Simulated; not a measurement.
Trial structure: SiGeBr2, start arrangement: twisted.

```xyz
4

Si    -0.5428    -0.5640    -1.1626
Ge    -0.5428    -0.5640     1.1474
Br     1.6285    -0.5640    -1.9480
Br    -0.5428     1.6920     1.9634
```
Charge 0, spin multiplicity 1.

The numbers are results of PBE0-D3(BJ)/def2-TZVP, restricted, not measurements.

After 12 energy evaluations the energy has fallen by 124.6 kJ/mol and the atoms rearrange to a network that is three-dimensional, 5 bonds (2 Br with 2 neighbours, 1 Ge with 3 neighbours, 1 Si with 3 neighbours). Against the start: Newly counted as bonds: Si1–Br4 (3.86 → 2.47 Å), Ge2–Br3 (3.78 → 2.58 Å). The end point (Cs): minimum.

Final geometry:
```xyz
4

Si    -0.9754     0.0494    -0.9379
Ge    -0.0045    -1.0501     0.9934
Br     1.4370    -0.4844    -1.0644
Br    -0.4571     1.4851     1.0091
```

Bonds are judged by distance (1.2 times the sum of covalent radii, 1.32 for bridging hydrogen, 1.5 where pieces are held stiffly; atoms across a flat four-ring of two O, N, S or halogen bridges, and doubly bridged s-block atoms, are not joined).
